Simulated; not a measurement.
Start from `C[CH2][Al]([Cl])[Br]` and change one atom or group to get `C[CH2][Al]([OH])[Cl]`.

PBE0-D4/def2-TZVP geometries, multiplicity 1. Each molecule was computed in one conformer, which needn't be the lowest.

Scalar relativity is left out up to krypton.

```
                                          property  `C[CH2][Al]([Cl])[Br]`
size of the dipole moment (ωB97M-V/def2-TZVPP) / D                    2.09
             HOMO–LUMO gap (B3LYP/def2-TZVPP) / eV                    6.83
               HOMO–LUMO gap (PBE/def2-TZVPP) / eV                    5.22
               LUMO energy (B3LYP/def2-TZVPP) / eV                   -1.19
              HOMO–LUMO gap (PBE0/def2-TZVPP) / eV                    7.23
                 LUMO energy (PBE/def2-TZVPP) / eV                   -1.77
```

Question: What does the change do to each property? (Best estimate.)

Answer: the program gave:
```json
{"property": "size of the dipole moment (ωB97M-V/def2-TZVPP) / D", "`C[CH2][Al]([OH])[Cl]`": "0.74", "shift": "-1.35"}
{"property": "HOMO–LUMO gap (B3LYP/def2-TZVPP) / eV", "`C[CH2][Al]([OH])[Cl]`": "7.37", "shift": "0.54"}
{"property": "HOMO–LUMO gap (PBE/def2-TZVPP) / eV", "`C[CH2][Al]([OH])[Cl]`": "5.78", "shift": "0.56"}
{"property": "LUMO energy (B3LYP/def2-TZVPP) / eV", "`C[CH2][Al]([OH])[Cl]`": "-0.56", "shift": "0.63"}
{"property": "HOMO–LUMO gap (PBE0/def2-TZVPP) / eV", "`C[CH2][Al]([OH])[Cl]`": "7.88", "shift": "0.65"}
{"property": "LUMO energy (PBE/def2-TZVPP) / eV", "`C[CH2][Al]([OH])[Cl]`": "-1.07", "shift": "0.70"}
```

With PBE0 the HOMO rises by 0.10 eV and the LUMO rises by 0.74 eV, so the gap widens by about 0.64 eV. PBE moves the HOMO by 0.13 eV and ωB97M-V by 0.05 eV. The zero-point energy changes by 33.1 kJ/mol with +3 modes. Dipoles are sizes alone; their direction can turn.

B3LYP here is the variant with VWN-RPA as its local correlation; programs differ in this.

Spin–orbit coupling is left out; it splits and shifts lone-pair levels of the heavy atoms by tenths of an eV.

Positive LUMOs are unbound, so they and the gaps depend on the basis.

Wall-clock times of runs on species here (10 to 11 atoms): PBE0-D4/def2-TZVPP single point (2 runs), 3 to 8 s each; B97M-V/def2-TZVPP single point (2 runs), 9 to 20 s each; wB97M-V/def2-TZVPP single point (2 runs), 11 to 25 s each; PBE0-D4/def2-TZVP relaxation (2 runs), 62 to 84 s each; PBE0-D4/def2-TZVP vibrational analysis (2 runs), 2.5 to 5.9 min each. They ran on 4 threads of Arm Neoverse N1 or Arm Neoverse V2. The hosts were shared, so the times are rough. The program was a development build.
